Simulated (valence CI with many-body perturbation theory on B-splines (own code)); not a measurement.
Values are calculated unless marked as measured or tabulated.
# Th77+: what the settings do

Level of theory: valence CI with perturbative core correlation (CI+MBPT): three valence electrons over a frozen Dirac-Fock core [Ne], a basis of 6 s, 6 p, 5 d, 3 f, 1 g functions for each j, with the one-electron correlation potential Σ1, the two-electron term Σ2, the three-electron term Σ3, Breit, model QED; selected CI, second order for the rest, scaled by the run's own slope (own B-spline code, finite nucleus).

The last digits are not significant, and no measured levels were compared; by estimate large intervals hold to a few tenths of a per cent, small ones and those within an open d or f shell to about a per cent.

The reference run has the lowest level (3s^2 3p1/2) J=1/2 and an ionisation energy of 10972.3 eV. Its largest variational space holds 2825 state functions.

Levels are named by their leading jj configuration (3d3/2^4 stands for four electrons in 3d with j = 3/2), which in mixed levels can hold well under half, so a name can repeat and another be missing. Letters in brackets count levels of one name in rising energy.

Changed runs:
A. size limit of the variational space 10000 → 3000; Davidson tolerance 2e-05 → 0.001; second order for the rest on → off
B. screening of Σ1 on → off
C. size limit of the variational space 10000 → 3000
D. start configuration 3s2 3p1 → 3s2 4p1 (bad on purpose)

Excitation energies of the reference run in cm⁻¹, and shifts in cm⁻¹:

| Level | Reference | A | B | C |
| --- | --- | --- | --- | --- |
| (3s 3p1/2^2) J=1/2 | 1883190 | 0 | -17 | 0 |
| (3s^2 3p3/2) J=3/2 | 7618020 | 0 | +18 | 0 |
| (3s 3p1/2 3p3/2) J=3/2 [a] | 9169280 | +0.1 | +0.9 | 0 |
| (3s 3p1/2 3p3/2) J=5/2 | 9364500 | +0.1 | +0.9 | 0 |
| (3s 3p1/2 3p3/2) J=3/2 [b] | 9547560 | +0.1 | +7.1 | 0 |
| (3s 3p1/2 3p3/2) J=1/2 | 9679830 | +0.3 | +0.6 | 0 |
| (3s^2 3d3/2) J=3/2 | 10077200 | +0.3 | +18 | +0.1 |
| (3s 3p1/2 3d3/2) J=3/2 [a] | 11317600 | 0 | +3.2 | 0 |
| (3p1/2^2 3p3/2) J=3/2 | 11482500 | 0 | -6.9 | 0 |
| (3s 3p1/2 3d3/2) J=5/2 | 11539800 | 0 | +7.4 | 0 |
| (3s^2 3d5/2) J=5/2 | 11581800 | +0.2 | +49 | 0 |
| (3s 3p1/2 3d3/2) J=1/2 | 11828500 | +0.1 | +7.3 | 0 |
| Ionisation energy (eV) | 10972.3 | 0 | +0.009 | 0 |

Run D: It gave no result: the start configuration must fill the lowest shells above the core. The program said: "4p is not the lowest shell of its kind above the core".

Cost: 4 of the runs behind this needed 7.7 to 10 s of wall time each, on one thread of Arm Neoverse V1. The hosts were shared, so the times are rough.
